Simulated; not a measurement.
Removal energies from the neptunium ion Np7+, [Rn], by Delta-SCF beside the eigenvalue of the level emptied. All-electron calculation, scalar-relativistic Kohn-Sham, PBEsol, spin-polarised, spherical densities, finite nucleus; Fermi nuclear charge, rms radius of each element as measured or else 0.836 A^(1/3) + 0.57 fm. Program: a radial shooting solver on a logarithmic mesh with Libxc functionals. Open shells are filled with parallel spins first.

removed from                  final configuration  Delta-SCF (eV)  -eigenvalue (eV)
6p                                       [Hg] 6p5          109.98            103.21
6s                         [Xe] 4f14 5d10 6s1 6p6          142.14            134.41
5d                          [Xe] 4f14 5d9 6s2 6p6          210.13            199.05
5p            [Kr] 4d10 4f14 5s2 5p5 5d10 6s2 6p6          325.61            313.50

Time and hardware: 5 timed runs behind this took 0.28 to 0.29 s of wall time each (median 0.28 s), on one thread (processor not recorded).
